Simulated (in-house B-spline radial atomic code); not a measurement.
The outermost shell (largest non-relativistic mean radius) with and without relativity; Dirac values are averaged over j. Computed with an all-electron radial atomic-structure program (B-spline basis): non-relativistic Hartree-Fock and Dirac-Hartree-Fock, averages of the configuration (point nuclei without relativity, finite nuclei with it).

| ion | configuration | outermost shell | radius non-relativistic (bohr) | radius Dirac (bohr) | radius change (%) | level non-relativistic (eV) | level Dirac (eV) | spin-orbit splitting (eV) |
| --- | --- | --- | --- | --- | --- | --- | --- | --- |
| V3+ | [Ar] 3d2 | 3d | 1.1635 | 1.168 | 0.39192 | -46.080 | -45.83 | 0.072111 |
| Mn3+ | [Ar] 3d4 | ? | ? | ? | ? | ? | ? | ? |
| Ni3+ | [Ar] 3d7 | 3d | 0.88164 | 0.88508 | 0.39017 | -58.580 | -58.196 | 0.28375 |
| Nb3+ | [Kr] 4d2 | 4d | 1.6983 | 1.7147 | 0.96946 | -36.851 | -36.359 | 0.1974 |
| Eu3+ | [Xe] 4f6 | ? | ? | ? | ? | ? | ? | ? |
| Md3+ | [Rn] 5f12 | 6p | 1.6434 | 1.5146 | -7.839 | -55.944 | -62.447 | 18.447 |

Problem. Fill in the row of Mn3+.

Solution. outermost shell: 3d; radius non-relativistic (bohr): 1.029; radius Dirac (bohr): 1.033; radius change (%): 0.3872; level non-relativistic (eV): -51.266; level Dirac (eV): -50.968; spin-orbit splitting (eV): 0.13303.

Problem. Fill in the row of Eu3+.

Solution. outermost shell: 5p; radius non-relativistic (bohr): 1.6038; radius Dirac (bohr): 1.5664; radius change (%): -2.3316; level non-relativistic (eV): -55.987; level Dirac (eV): -57.262; spin-orbit splitting (eV): 4.4557.

Problem. Which member changes most?

Solution. Mendelevium (Md3+): its 6p shell contracts by 7.8 %.

Cost: 12 timed runs behind this needed 0.04 to 2 s of wall time each (median 0.66 s), on one thread (processor not recorded).
